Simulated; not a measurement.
Neutral thorium, configuration [Rn] 6d2 7s2 (the NIST ground configuration).

All-electron calculation, Dirac Kohn-Sham, PBE, spin-unpolarised, spherical densities, point nucleus; open shells fill j = l - 1/2 first. Program: a radial shooting solver on a logarithmic mesh with Libxc functionals.

Energy parts (eV):
total: -722096.18
kinetic: 875921.99
electron-nucleus: -1855732.66
Hartree: 270219.55
exchange-correlation: -12505.07

Orbitals (lengths in bohr, moments of r in powers of bohr):
orbital	occ.	eigenvalue (eV)	<r^2>	<1/r>
1s1/2	2	-109816.6	0.0002780	118.3
2s1/2	2	-20340.05	0.004113	29.75
2p1/2	2	-19594.26	0.002849	29.64
2p3/2	4	-16159.37	0.004017	22.21
3s1/2	2	-5096.215	0.02660	10.84
3p1/2	2	-4758.604	0.02397	10.74
3p3/2	4	-3971.837	0.03013	8.775
3d3/2	4	-3434.974	0.02268	8.678
3d5/2	6	-3273.636	0.02432	8.274
4s1/2	2	-1280.774	0.1241	4.639
4p1/2	2	-1129.933	0.1243	4.525
4p3/2	4	-927.1714	0.1525	3.850
4d3/2	4	-686.2592	0.1530	3.667
4d5/2	6	-648.7814	0.1621	3.526
4f5/2	6	-332.8299	0.1589	3.248
4f7/2	8	-323.2761	0.1635	3.195
5s1/2	2	-281.6184	0.5446	2.037
5p1/2	2	-224.2867	0.5964	1.924
5p3/2	4	-177.8546	0.7323	1.677
5d3/2	4	-94.1752	0.9482	1.452
5d5/2	6	-87.3443	1.008	1.401
6s1/2	2	-45.3669	2.642	0.8637
6p1/2	2	-28.8912	3.329	0.7637
6p3/2	4	-21.0863	4.274	0.6625
6d3/2	2	-3.2569	11.22	0.4206
6d5/2	0	-2.7472	12.63	0.3972
7s1/2	2	-4.3322	18.88	0.3079

The highest occupied level is 6d3/2 at -3.257 eV. For comparison, the ionisation energy in NIST's Atomic Spectra Database is 6.307 eV (measured). In exact Kohn-Sham theory the highest level is minus the ionisation energy, but local and semilocal functionals leave it too shallow, through self-interaction and a potential that decays too fast; potentials with the right tail come closer.

Beside tabulated values, note that spin-unpolarised runs miss the spin-polarisation part of the exchange energy of open shells.

The calculation behind this needed 0.25 s on one thread (processor not recorded).
